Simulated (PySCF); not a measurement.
Choosing a molecule for a target property.

All species are isolated and taken at one optimised geometry, non-relativistic unless stated; the electronic structure was computed with PySCF and density fitting.

The conformers computed, where there is a choice (atom-mapped SMILES and torsion angles):
- `[CH3:1][C:2]#[C:3][Si:4]([OH:5])([OH:6])[CH:7]1[CH2:8][CH2:9]1`: C3–Si4–C7–C8 131°, H–O5–Si4–C3 -60°, H–O6–Si4–C3 -87°
- `[CH3:1][N:2]([CH3:3])[c:4]1[p:5][cH:6][p:7][cH:8][p:9]1`: C1–N2–C4–P5 0°
- `[O:1]=[c:2]1[cH:3][c:4]1[S:5][C:6]([F:7])([F:8])[F:9]`: C3–C4–S5–C6 180°, C4–S5–C6–F7 -60°

The conformers of `O=CO[C@]12CC[C@H](CC1)C2=O`, `CN[C@H]1CC[S@](=O)CC1`, `C=N[C@@H]1CCS(=O)(=O)C1` and `C=C1O[SiH2]CC=C[C@@H]1O` aren't listed.

**Question.** Wanted: HOMO–LUMO gap above 7.6 eV (PBE0/pcSseg-1) and HOMO energy below -7.5 eV (PBE0/pcSseg-1), at GFN2-xTB geometries. Which candidate meets both?
A. `CN[C@H]1CC[S@](=O)CC1`
B. `CN(C)C1=PC=PC=P1`
C. `C([Si](O)(C1CC1)O)#CC`
D. `C=N[C@@H]1CCS(=O)(=O)C1`
E. `O=c1cc1SC(F)(F)F`
F. `O=CO[C@]12CC[C@H](CC1)C2=O`
G. `C=C1O[SiH2]CC=C[C@@H]1O`

**Answer.** C. Computed values:
```
                   species  HOMO–LUMO gap  HOMO energy
          CN(C)C1=PC=PC=P1        3.80 eV     -5.96 eV
          O=c1cc1SC(F)(F)F        6.09 eV     -7.43 eV
   C=C1O[SiH2]CC=C[C@@H]1O        6.21 eV     -6.65 eV
O=CO[C@]12CC[C@H](CC1)C2=O        6.52 eV     -7.17 eV
   C=N[C@@H]1CCS(=O)(=O)C1        7.10 eV     -7.95 eV
     CN[C@H]1CC[S@](=O)CC1        7.42 eV     -6.42 eV
     C([Si](O)(C1CC1)O)#CC        7.87 eV     -7.55 eV
```

Timing: 7 timed runs behind this (PBE0/pcSseg-1 NMR shielding; inputs of 10 to 22 atoms) took 25 to 88 s of wall time each (median 43 s), on one thread of various Arm Neoverse and Intel Xeon processors (where recorded). Some hosts were shared with other jobs, which can slow a run.
